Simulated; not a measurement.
Charge is removed step by step from the 5f7/2 level of Md2+, starting from [Rn] 5f(5/2: 6, 7/2: 7). All-electron calculation, Dirac Kohn-Sham, LDA (Slater exchange, Perdew-Wang correlation), spin-unpolarised, spherical densities, finite nucleus; Fermi nuclear charge, rms radius 5.89 fm (estimated from 0.836 A^(1/3) + 0.57 fm). Program: a radial shooting solver on a logarithmic mesh with Libxc functionals.

removed (e)	E - E(0) (eV)	eigenvalue (eV)	E minus straight line (eV)
0	0.000	-19.393	0.000
0.1	2.011	-20.834	-0.675
0.2	4.167	-22.295	-1.205
0.3	6.471	-23.774	-1.588
0.4	8.923	-25.273	-1.822
0.5	11.526	-26.789	-1.905
0.6	14.281	-28.322	-1.836
0.7	17.191	-29.873	-1.612
0.8	20.256	-31.440	-1.233
0.9	23.479	-33.023	-0.696
1	26.862	-34.622	0.000

Removing the whole electron costs 26.862 eV by Delta-SCF, against 19.393 eV from minus the eigenvalue at the starting occupation. Slater's transition state (half an electron removed) gives 26.789 eV. Integrating minus the eigenvalue over the occupation (Janak's theorem) gives 26.862 eV. The mean slope of the eigenvalue, de/dn, is 15.2 eV per electron. Ionisation energy of Md2+ in the NIST Atomic Spectra Database: 24.3 eV (semi-empirical).

Beside tabulated values, note that spin-unpolarised runs miss the spin-polarisation part of the exchange energy of open shells.

Cost: 11 timed runs behind this took 0.25 to 0.26 s of wall time each (median 0.25 s), on one thread (processor not recorded).
